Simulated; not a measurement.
def2 core potentials replace the inner electrons of In. The geometry has C3v symmetry (within 0.05 Å) and had no frequency check at the DFT level, so a distortion to lower symmetry isn't ruled out.

Z-matrix (Å, degrees):
```
As
H 1 1.5313
In 1 2.6445 2 103.71
H 3 1.7394 1 118.96 2 53.28
As 3 2.6445 4 118.96 1 -127.80
H 5 1.5313 3 103.71 4 -53.28
In 1 2.6445 2 103.71 3 -122.21
H 7 1.7394 1 118.96 2 -53.27
As 7 2.6445 8 118.96 1 127.80
H 9 1.5313 7 103.70 8 53.27
In 9 2.6445 10 103.70 7 -122.20
H 11 1.7394 9 118.96 10 -53.27
In 1 2.7799 2 110.08 3 118.89
H 13 1.7417 1 103.49 2 67.78
H 13 1.7417 14 128.36 1 119.72
As 13 2.6972 14 110.67 15 141.22
H 16 1.5334 13 98.96 14 -74.18
In 16 2.6971 17 98.96 13 -120.00
H 18 1.7418 16 110.67 17 -74.17
H 18 1.7418 19 128.36 9 119.72
In 16 2.6972 17 98.96 13 120.00
H 21 1.7417 16 110.67 17 74.18
H 21 1.7417 22 128.36 5 -119.72
As 3 2.7823 4 103.12 1 116.10
H 24 1.5294 3 110.30 4 -52.14
H 24 1.5294 25 95.55 3 -114.05
In 24 2.6822 25 104.86 26 -107.00
H 27 1.7331 24 120.56 25 50.01
As 27 2.6822 28 120.56 24 120.01
H 29 1.5294 27 104.86 28 -50.01
H 29 1.5294 30 95.55 27 -107.00
As 27 2.6822 28 120.56 29 119.98
H 32 1.5294 27 104.86 28 50.01
H 32 1.5294 33 95.55 27 107.00
```
Charge 0, spin multiplicity 1.

**Question.** What is the computed vertical ionisation energy (Delta-SCF), HOMO, LUMO, total energy, HOMO–LUMO gap and dipole moment (PBE0-D3(BJ)/def2-SVP // PBE-D3(BJ)/def2-SVP)?

**Answer.** 
- vertical ionisation energy (Delta-SCF) = 7.79 eV
- HOMO = -6.59 eV
- LUMO = -1.67 eV
- total energy = -16990.5465 Ha
- HOMO–LUMO gap = 4.92 eV
- dipole moment = 10.49 D
